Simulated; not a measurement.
`C[S][Ti]([Cl])([Cl])[Cl]` + `C[SeH]` → `C[Se][Ti]([Cl])([Cl])[Cl]` + CH₃SH at 700 K and 1 bar (ligand exchange at a Ti–S bond).

Gas-phase electronic energies from the program, PBE0-D4/def2-TZVP geometries. CCSD(T)/CBS adds triple-zeta CCSD(T) − MP2 to the extrapolated MP2 energy (def2 sets, frozen cores). This one scheme is used for every species. For Se, Ti outer-core shells are correlated without core-valence functions, which leaves a few kJ/mol of doubt a bond. Scalar relativity is left out up to krypton. Each species was taken in one conformer, which may not be the lowest.

```tsv
species	CCSD(T)/CBS energy (Eh)	H − E (kJ/mol)	S (J/(mol·K))
`C[S][Ti]([Cl])([Cl])[Cl]`	-2666.12638	202.0	560.4
`C[SeH]`	-2441.15625	157.6	325.3
`C[Se][Ti]([Cl])([Cl])[Cl]`	-4669.05809	201.2	572.1
CH₃SH	-438.22835	160.2	309.0
```

H − E and S are ideal-gas, rigid-rotor, harmonic terms from PBE0-D4/def2-TZVP, for one conformer and one mirror image of each species. 1 Eh = 2625.50 kJ/mol, R = 8.31446 J/(mol·K).

**Question.** By hand: ΔE, ΔH, ΔS and ΔG.

**Answer.** ΔE = (-4669.05809) + (-438.22835) − (-2666.12638) − (-2441.15625) = -0.00381 Eh = -10.0 kJ/mol. Δ(H − E) = 201.2 + 160.2 − 202.0 − 157.6 = 1.8, so ΔH = -8.2 kJ/mol. ΔS = 572.1 + 309.0 − 560.4 − 325.3 = -4.6 J/(mol·K). ΔG = -8.2 − 700 × (-4.6)/1000 = -5.0 kJ/mol.

**Question.** By hand: the equilibrium constant, and the temperature at which ΔG would vanish if ΔH and ΔS stayed fixed.

**Answer.** log₁₀ K = −ΔG/(RT ln 10) = 0.4. ΔG = 0 at ΔH/ΔS = 1783 K, though so small a ΔH makes that figure unsure.

TΔS isn't small against ΔH here. The sign of ΔG lies within the doubt. A doubt of 5 kJ/mol in ΔE shifts log₁₀ K by 0.4 here. Other conformers and mirror images would add mixing entropy, several J/(mol·K) or more a flexible species. Modes under 60 cm⁻¹, often nearly free rotors, make the harmonic entropy too high. These are equilibria of isolated gas molecules and say nothing of rates. Largest T1 diagnostic: 0.026 (customary marks: 0.02 for closed shells, 0.045 for open ones).

Wall times of runs on species here (6 to 9 atoms): PBE0-D4/def2-TZVP relaxation (4 runs), 2.7 to 28 s each on 2 to 8 threads, plus one NVIDIA H100 GPU for one of the runs; PBE0-D4/def2-TZVP vibrational analysis (4 runs), 7.5 s to 3.2 min each on 2 to 8 threads, plus one NVIDIA H100 GPU for one of the runs. They ran on various AMD EPYC, Arm Neoverse and Intel Xeon processors (where recorded). Some hosts and some GPUs were shared with other jobs. The program was a development build.
